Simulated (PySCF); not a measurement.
# Sound and unsound settings

Molecule: SMILES N1=CC=CC=C1[SiH3], C5H7NSi; geometry GFN2-xTB.

Geometry:
```json
{"atom": "Si1", "x (Å)": "2.473", "y (Å)": "-0.225", "z (Å)": "0.022"}
{"atom": "C2", "x (Å)": "0.585", "y (Å)": "-0.091", "z (Å)": "-0.003"}
{"atom": "C3", "x (Å)": "-0.123", "y (Å)": "1.097", "z (Å)": "0.155"}
{"atom": "C4", "x (Å)": "-1.507", "y (Å)": "1.073", "z (Å)": "0.122"}
{"atom": "C5", "x (Å)": "-2.147", "y (Å)": "-0.141", "z (Å)": "-0.071"}
{"atom": "C6", "x (Å)": "-1.359", "y (Å)": "-1.274", "z (Å)": "-0.220"}
{"atom": "N7", "x (Å)": "-0.041", "y (Å)": "-1.251", "z (Å)": "-0.187"}
{"atom": "H8", "x (Å)": "2.925", "y (Å)": "-0.755", "z (Å)": "-1.263"}
{"atom": "H9", "x (Å)": "3.019", "y (Å)": "1.120", "z (Å)": "0.232"}
{"atom": "H10", "x (Å)": "2.869", "y (Å)": "-1.106", "z (Å)": "1.119"}
{"atom": "H11", "x (Å)": "0.412", "y (Å)": "2.024", "z (Å)": "0.302"}
{"atom": "H12", "x (Å)": "-2.078", "y (Å)": "1.984", "z (Å)": "0.244"}
{"atom": "H13", "x (Å)": "-3.224", "y (Å)": "-0.207", "z (Å)": "-0.104"}
{"atom": "H14", "x (Å)": "-1.805", "y (Å)": "-2.249", "z (Å)": "-0.373"}
```

All runs: PySCF, non-relativistic, gas phase unless a solvent (IEF-PCM) is named; grid level 2, GIAOs and SCF threshold 1e-9 unless changed. The yardstick, PBE0/pcSseg-1, gives these isotropic shieldings σ (ppm, equivalent atoms averaged): Si1 423.6, C2 19.7, C6 31.5, C5 59.3, N7 -116.4, H12 23.88, H13 24.37.

Q: What do these inputs give? (1) BP86/pcSseg-1; (2) HF/6-311G**; conv 1e-11; level_shift 0.1; (3) M06-2X/3-21G; conv 0.001; max_cycle 84; mult 5; altered: mult 5

A: 
```
run    outcome  functions  wall time    Si1    C2    C6    C5      N7    H12    H13
  1  converged        161       36 s  410.8  16.8  29.6  57.2  -112.9  24.05  24.55
  2  converged        176       16 s  455.3  27.6  38.5  69.3  -114.3  24.38  25.03
  3    refused          –      9.6 s      –     –     –     –       –      –      –
```

Times are on 1 thread of an Arm Neoverse N1, shared host.

Q: Comment on the technical settings and failures.

A: 
- Run 2: The functional and orbital basis differ from the yardstick's, which in itself moves the values. The level shift changes the path of the SCF (15 cycles), not the solution, provided the same state is reached.
- Run 3: The program stopped with: NotImplementedError: this response code serves closed shells only; the SCF ended at -535.57455192 Eh with <S^2> = 6.0088 Charge 0 and multiplicity 5 describe another species than the intended molecule, on its geometry.

Run 3 was set up unsoundly or failed; its numbers aren't to be quoted as properties of the molecule.
